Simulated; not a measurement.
Ionisation ladder of protactinium, from Pa XLV to Pa LXVI. Each ion is in the ground configuration listed by NIST, and IE = E(next ion) - E(this ion). Method: scalar-relativistic Kohn-Sham, PBEsol, spin-polarised, spherical densities, finite nucleus; open shells are filled with parallel spins first (spin-orbit coupling, left out, can overturn this in heavy ions); Fermi nuclear charge, rms radius 5.6995 fm; computed with a radial shooting solver on a logarithmic mesh with Libxc functionals.

| species | configuration | E (hartree) | IE, Delta-SCF (eV) | -e(HOMO) (eV) | HOMO | <r> HOMO (bohr) | IE, NIST (eV) | kind | error (eV) |
|---|---|---|---|---|---|---|---|---|---|
| Pa XLV | [Kr] 4d10 4f1 | -25965.8421 | 2122.0 | 2085.7 | 4f up | 0.302 | 2130 | theory | -8.0 |
| Pa XLVI | [Kr] 4d10 | -25887.8600 | 2505.9 | 2473.3 | 4d | 0.324 | 2483 | theory | +22.9 |
| Pa XLVII | [Kr] 4d9 | -25795.7701 | 2575.1 | 2542.4 | 4d down | 0.322 | 2550 | theory | +25.1 |
| Pa XLVIII | [Kr] 4d8 | -25701.1352 | 2644.8 | 2611.8 | 4d down | 0.320 | 2620 | theory | +24.8 |
| Pa XLIX | [Kr] 4d7 | -25603.9417 | 2714.7 | 2681.6 | 4d down | 0.318 | 2696 | theory | +18.7 |
| Pa L | [Kr] 4d6 | -25504.1783 | 2784.8 | 2751.7 | 4d down | 0.316 | 2766 | theory | +18.8 |
| Pa LI | [Kr] 4d5 | -25401.8371 | 2873.4 | 2839.3 | 4d up | 0.314 | 2837 | theory | +36.4 |
| Pa LII | [Kr] 4d4 | -25296.2397 | 2945.9 | 2911.6 | 4d up | 0.312 | 2968 | theory | -22.1 |
| Pa LIII | [Kr] 4d3 | -25187.9798 | 3018.7 | 2984.2 | 4d up | 0.311 | 3040 | theory | -21.3 |
| Pa LIV | [Kr] 4d2 | -25077.0440 | 3091.8 | 3057.2 | 4d up | 0.309 | 3119 | theory | -27.2 |
| Pa LV | [Kr] 4d1 | -24963.4213 | 3165.1 | 3130.4 | 4d up | 0.307 | 3193 | theory | -27.9 |
| Pa LVI | [Kr] | -24847.1044 | 3568.2 | 3534.8 | 4p | 0.309 | 3488 | theory | +80.2 |
| Pa LVII | [Ar] 3d10 4s2 4p5 | -24715.9770 | 3640.0 | 3606.9 | 4p down | 0.308 | 3558 | theory | +82.0 |
| Pa LVIII | [Ar] 3d10 4s2 4p4 | -24582.2110 | 3710.7 | 3678.2 | 4p down | 0.306 | 3637 | theory | +73.7 |
| Pa LIX | [Ar] 3d10 4s2 4p3 | -24445.8467 | 3802.4 | 3768.2 | 4p up | 0.305 | 3709 | theory | +93.4 |
| Pa LX | [Ar] 3d10 4s2 4p2 | -24306.1118 | 3875.6 | 3841.7 | 4p up | 0.304 | 4077 | theory | -201.4 |
| Pa LXI | [Ar] 3d10 4s2 4p1 | -24163.6876 | 3947.6 | 3914.4 | 4p up | 0.303 | 4161 | theory | -213.4 |
| Pa LXII | [Ar] 3d10 4s2 | -24018.6169 | 4390.7 | 4356.8 | 4s | 0.290 | 4370 | theory | +20.7 |
| Pa LXIII | [Ar] 3d10 4s1 | -23857.2599 | 4474.0 | 4439.8 | 4s up | 0.289 | 4454 | semi-emp. | +20.0 |
| Pa LXIV | [Ar] 3d10 | -23692.8418 | 7257.5 | 7179.1 | 3d | 0.135 | 7181 | theory | +76.5 |
| Pa LXV | [Ar] 3d9 | -23426.1336 | 7424.3 | 7345.4 | 3d down | 0.135 | 7341 | theory | +83.3 |
| Pa LXVI | [Ar] 3d8 | -23153.2949 | 7592.0 | 7512.7 | 3d down | 0.134 | 7510 | theory | +82.0 |

Reference values: NIST Atomic Spectra Database (exp. = measured, semi-emp. = semi-empirical, theory = theoretical value adopted there). The ionisation energy per charge of the ion left behind rises most, in proportion, at Pa LXIV ([Ar] 3d10), from 71.017 to 113.40 eV. Open shells are spherical and high-spin; term and fine-structure splittings are not resolved. Spin-orbit splitting is averaged out at the scalar-relativistic level.

Time and hardware: 23 timed runs behind this needed 0.12 to 0.19 s of wall time each (median 0.16 s), on one thread (processor not recorded).
